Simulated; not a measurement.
Md56+, configuration [Kr] 4d7 5p2 (not the ground configuration).

Calculated with a radial shooting solver on a logarithmic mesh with Libxc functionals: scalar-relativistic Kohn-Sham, revPBE, spin-unpolarised, spherical densities, finite nucleus; Fermi nuclear charge, rms radius 5.89 fm (estimated from 0.836 A^(1/3) + 0.57 fm).

Energy parts (eV):
total: -903183.02
kinetic: 1124298.96
electron-nucleus: -2192181.10
Hartree: 176446.16
exchange-correlation: -11747.03

Orbitals (lengths in bohr, moments of r in powers of bohr; r(max) is where P^2 peaks; r(90%) holds 90 % of the orbital's charge):
orbital  occ.  eigenvalue (eV)    r(max)  r(90%)
1s          2        -149262.6  0.006776  0.0221
2s          2        -31424.90   0.04154  0.0777
2p          6        -25751.01   0.03660  0.0779
3s          2        -10359.07    0.1180   0.187
3p          6        -8804.604    0.1230   0.199
3d         10        -7672.532    0.1009   0.187
4s          2        -4653.239    0.2530   0.366
4p          6        -4096.361    0.2707   0.393
4d          7        -3648.393    0.2671   0.400
5p          2        -2356.796    0.4920   0.666

The highest occupied level is 5p at -2356.8 eV. The electron density at the nucleus is 1.496e+07 e/bohr^3 (large components only). The density falls to 0.001 e/bohr^3 at r = 1.03 bohr.

The calculation behind this took 0.12 s (wall time) on one thread (processor not recorded).
